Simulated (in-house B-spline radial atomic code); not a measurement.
Ionisation energies along the 49-electron series, configuration [Kr] 4d10 4f3, as differences of self-consistent energies. NIST's values go from ground level to ground level; the uncertainty of those that are theory runs from under 0.1 % in few-electron ions to several per cent in heavy many-electron ones. Computed with an all-electron radial atomic-structure program (B-spline basis): non-relativistic Hartree-Fock, average of the configuration, point nuclei.

For ions that NIST doesn't list, the configuration is carried over from the isoelectronic series.

This level leaves out relativity, spin-orbit splitting included, which matters for heavy ions.

```
  ion  configuration after  ionisation energy (eV)  IE/(q+1)² (eV)  -ε less Coulomb ΔSCF (eV)
Rf55+        [Kr] 4d10 4f2                  3251.2          1.0367                     2.7235
Db56+        [Kr] 4d10 4f2                  3360.0          1.0342                     2.7301
Sg57+        [Kr] 4d10 4f2                  3470.6          1.0317                     2.7366
Bh58+        [Kr] 4d10 4f2                       ?               ?                          ?
Hs59+        [Kr] 4d10 4f2                       ?               ?                          ?
Mt60+        [Kr] 4d10 4f2                  3812.5          1.0246                     2.7549
Ds61+        [Kr] 4d10 4f2                  3929.9          1.0224                     2.7607
Rg62+        [Kr] 4d10 4f2                  4049.0          1.0202                     2.7663
Cn63+        [Kr] 4d10 4f2                       ?               ?                          ?
Fl65+        [Kr] 4d10 4f2                  4416.7          1.0139                     2.7824
Mc66+        [Kr] 4d10 4f2                  4542.6          1.0119                     2.7874
Lv67+        [Kr] 4d10 4f2                  4670.3            1.01                     2.7924
Ts68+        [Kr] 4d10 4f2                  4799.7          1.0081                     2.7972
Og69+        [Kr] 4d10 4f2                  4930.7          1.0063                     2.8019
```

(1) Fill in the row of Bh58+.

(2) Fill in the row of Hs59+.

(3) Fill in the row of Cn63+.

Results:

(1) ionisation energy (eV): 3582.8; IE/(q+1)² (eV): 1.0293; -ε less Coulomb ΔSCF (eV): 2.7429.

(2) ionisation energy (eV): 3696.8; IE/(q+1)² (eV): 1.0269; -ε less Coulomb ΔSCF (eV): 2.749.

(3) ionisation energy (eV): 4169.9; IE/(q+1)² (eV): 1.018; -ε less Coulomb ΔSCF (eV): 2.7718.

Timing: 28 timed runs behind this needed 0.05 to 0.18 s of wall time each (median 0.08 s), on one thread (processor not recorded).
